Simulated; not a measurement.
All-electron atom: Og I in [Rn] 5f14 6d10 7s2 7p5.75 7d0.25 (fractional occupations, a model configuration). Method: Dirac Kohn-Sham, XLYP, spin-unpolarised, spherical densities, point nucleus; open shells fill j = l - 1/2 first; computed with a radial shooting solver on a logarithmic mesh with Libxc functionals.

X-ray form factor f0, the Fourier transform of the density (f0(0) = 118):

sin(theta)/lambda (1/angstrom),f0 (electrons)
0.05,116.082
0.1,111.785
0.15,106.318
0.2,100.652
0.25,95.200
0.3,90.083
0.4,80.924
0.5,73.103
0.6,66.430
0.8,55.755
1,47.735
1.25,40.386
1.5,35.030
2,27.233

Timing: the run behind this took 0.27 s on one thread of Arm Neoverse V2. The host was shared with other jobs, which can slow a run.
